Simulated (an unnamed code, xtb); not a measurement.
GFN2-xTB against PBE0-D3(BJ) for SeCl4, multiplicity 1. Each level is taken at its own relaxed geometries (xtb for GFN2-xTB; the unnamed code for the rest; where no basis is named, def2-TZVP; DFT functionals carry a dispersion term only where D3 is named).

The structure compared is the lowest at PBE0-D3(BJ) among those that both levels reach and that pass the checks made (modes over 15 cm⁻¹, clear bonding, no singlet with degenerate open orbitals and, where defined, T1 under 0.022 for singlets or 0.03 for open shells and <S²> within 0.1 of the pure value). Its geometry at PBE0-D3(BJ):

```xyz
5

Se     0.2050     0.3493    -0.2438
Cl     0.0496     0.0962     1.8738
Cl     2.2520    -0.7444    -0.2757
Cl    -1.7727     1.5630    -0.2946
Cl    -0.7916    -1.3943    -0.9781
```
Charge 0, spin multiplicity 1.

```tsv
quantity	GFN2-xTB	PBE0-D3(BJ)	GFN2-xTB − PBE0-D3(BJ)
C4v saddle (four-coordinate with largest angles of 145° and 145°; mode on Cl atoms) above the C2v minimum (kcal/mol)	4.7	10.5	-5.7
shortest Cl–Se bond (Å)	2.122	2.138	-0.016
longest Cl–Se bond (Å)	2.327	2.321	+0.005
highest mode (cm⁻¹)	367	421	-54
harmonic zero-point energy (kcal/mol)	2.86	3.17	-0.32
```

From some starts the two end differently, for example:
- trigonal monopyramidal: GFN2-xTB gives same bonds, trigonal monopyramidal (C3v minimum); PBE0-D3(BJ) gives same bonds, four-coordinate with largest angles of 176° and 102° (C2v minimum, after following an imaginary mode, 0.0 kcal/mol above the structure compared).

Energy differences are electronic, without zero-point terms. The ab initio and DFT runs are restricted. Only some starts were tried; other isomers or loose complexes may lie lower. Modes are matched by rank, not by symmetry. 

PBE0-D3(BJ) is itself an approximate functional, so these are differences between two approximations. Differences are taken before rounding.
Bonds are judged by distance (1.2 times the sum of covalent radii, 1.32 for bridging hydrogen, 1.5 where pieces are held stiffly; atoms across a flat four-ring of two O, N, S or halogen bridges, and doubly bridged s-block atoms, are not joined).
